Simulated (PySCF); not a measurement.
Species: cyclopentanecarbonitrile, C6H9N.
Structure used (GFN2-xTB), in Å, numbered top down from 1:
```xyz
16
C6H9N angstrom
N      2.7468    0.6256   -1.5667
C      1.9982    0.4696   -0.7162
C      1.0339    0.2669    0.3351
C     -0.1565    1.2404    0.1741
C     -1.2690    0.3860   -0.4277
C     -1.0808   -0.9592    0.2664
C      0.4355   -1.1594    0.2500
H      1.5440    0.4303    1.2892
H      0.1002    2.0960   -0.4503
H     -0.4589    1.6101    1.1547
H     -2.2560    0.8143   -0.2600
H     -1.1156    0.2741   -1.5024
H     -1.4422   -0.8971    1.2946
H     -1.6068   -1.7700   -0.2346
H      0.7397   -1.6300   -0.6871
H      0.7800   -1.7887    1.0694
```

The closed-shell SCF was solved with PySCF and density fitting under several settings on one GFN2-xTB geometry (grid level 2 and gas phase unless stated).

```
                                                     settings  basis functions  SCF cycles     E (Eh)  HOMO (eV)  LUMO (eV)  dipole (D)
                                                PBE0/pcSseg-1              164          14  -288.4121      -9.03       0.57        4.27
                                            wB97X-D/def2-SVPD              212          12  -288.4998     -10.95       1.97        4.39
B97-D/pcSseg-1, IEF-PCM chloroform, energy threshold 1e-11 Eh              164          12  -288.5382      -7.68      -0.14        5.07
```

Problem. Estimate the row for these settings: LDA/pcSseg-1, IEF-PCM chloroform.

Solution. 
```json
{"settings": "LDA/pcSseg-1, IEF-PCM chloroform", "basis functions": "164", "SCF cycles": "14", "E (Eh)": "-286.1425", "HOMO (eV)": "-7.80", "LUMO (eV)": "-0.48", "dipole (D)": "5.16"}
```

Problem. Over all rows, what range does the HOMO–LUMO gap span?

Solution. From 7.32 eV (LDA/pcSseg-1, IEF-PCM chloroform) to 12.92 eV (wB97X-D/def2-SVPD). The functional of the narrowest has no exact exchange, that of the widest range-separated exact exchange.

Problem. And the dipole moment?

Solution. From 4.27 D (PBE0/pcSseg-1) to 5.16 D (LDA/pcSseg-1, IEF-PCM chloroform); the largest is 1.21 times the smallest, and the median is 4.73 D.

B97-D and wB97X-D ran without the empirical dispersion term, which would shift the total energy alone. Cycle counts include a coarse-grid stage where the run had one. Geometry: GFN2-xTB, one conformer.

Wall times with 16 atoms in the input: LDA/pcSseg-1 NMR shielding, 18 s; PBE0/pcSseg-1 NMR shielding, 20 s; B97-D/pcSseg-1 NMR shielding, 29 s; TDDFT wB97X-D/def2-SVPD, 47 s. They ran on one thread of Arm Neoverse N1 (where recorded). This isn't a like-for-like benchmark. Some hosts were shared with other jobs.
